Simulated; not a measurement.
Al I, configuration [Ne] 3s2 3p1. All-electron calculation, scalar-relativistic Kohn-Sham, PBE, spin-unpolarised, spherical densities, finite nucleus; Fermi nuclear charge, rms radius 3.061 fm. Program: a radial shooting solver on a logarithmic mesh with Libxc functionals.

Normalised radial functions P(r) = r R(r), r in bohr:

r,1s,2s,3p
0.003872,0.3391,0.0881,0.0002
0.005001,0.4312,0.1120,0.0003
0.006461,0.5458,0.1417,0.0006
0.008345,0.6872,0.1783,0.0009
0.01078,0.8590,0.2227,0.0015
0.01393,1.0640,0.2754,0.0025
0.01799,1.3023,0.3363,0.0040
0.02324,1.5699,0.4035,0.0064
0.03002,1.8555,0.4733,0.0102
0.03877,2.1384,0.5380,0.0161
0.05008,2.3857,0.5856,0.0250
0.0647,2.5533,0.5983,0.0380
0.08357,2.5911,0.5537,0.0565
0.108,2.4567,0.4274,0.0813
0.1395,2.1358,0.2014,0.1124
0.1801,1.6624,-0.1245,0.1480
0.2308,1.1409,-0.5061,0.1820
0.2982,0.6500,-0.9009,0.2080
0.3852,0.2958,-1.1995,0.2125
0.4976,0.1011,-1.3102,0.1824
0.6427,0.0240,-1.1976,0.1089
0.8302,0.0036,-0.9110,-0.0081
1.072,0.0003,-0.5646,-0.1575
1.385,0.0000,-0.2751,-0.3169
1.79,0.0000,-0.1007,-0.4583
2.312,0.0000,-0.0259,-0.5457
2.986,0.0000,-0.0042,-0.5473
3.857,0.0000,-0.0004,-0.4638
4.983,0.0000,0.0000,-0.3314
6.436,0.0000,0.0000,-0.1972
8.314,0.0000,0.0000,-0.0936
10.74,0.0000,0.0000,-0.0333

1s: eigenvalue -1511.1 eV, 0 radial nodes, <r> = 0.120 bohr, 90 % of the charge inside 0.215 bohr. 2s: eigenvalue -108.17 eV, 1 radial node at r = 0.165 bohr, <r> = 0.626 bohr, 90 % of the charge inside 0.991 bohr. 3p: eigenvalue -2.712 eV, 1 radial node at r = 0.818 bohr, <r> = 3.45 bohr, 90 % of the charge inside 5.52 bohr.

Time and hardware: the run behind this took 0.07 s of wall time on one thread (processor not recorded).
